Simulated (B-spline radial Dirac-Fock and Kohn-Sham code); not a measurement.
**No¹⁰⁺: scattering cross sections and density moments**

System: No¹⁰⁺, [Rn] 5f6.

Model: Dirac-Fock densities. Program: a B-spline atomic structure program.

* Sum of ⟨r⟩: 38.68 bohr
* Sum of ⟨r²⟩: 30.52 bohr²
* Sum of ⟨1/r⟩: 950.66 per bohr
* Langevin diamagnetic susceptibility: -24.2 × 10⁻⁶ cm³/mol
* Lamb shielding (α²/3)Σ⟨1/r⟩: 16870 ppm

Coherent scattering is the Thomson cross section weighted by f₀², without anomalous dispersion; incoherent scattering is Klein-Nishina weighted by S. The Lamb formula is the non-relativistic shielding expression. Electron correlation is left out.

```
hν (keV)  coherent (b)  incoherent (b)  incoherent per electron (b)
       1          5543          0.4442                      0.00483
  8.0478          3127           10.86                        0.118
      10          2650           13.30                        0.145
      30         804.4           27.75                        0.302
     100         130.9           36.19                        0.393
     200         40.03           33.62                        0.365
     500         7.582           25.64                        0.279
    1000         2.036           19.13                        0.208
```

Incoherent scattering overtakes coherent scattering between 200 and 500 keV.

Values without a named source are computed, but for edge energies of neutral atoms, which are taken from tables.
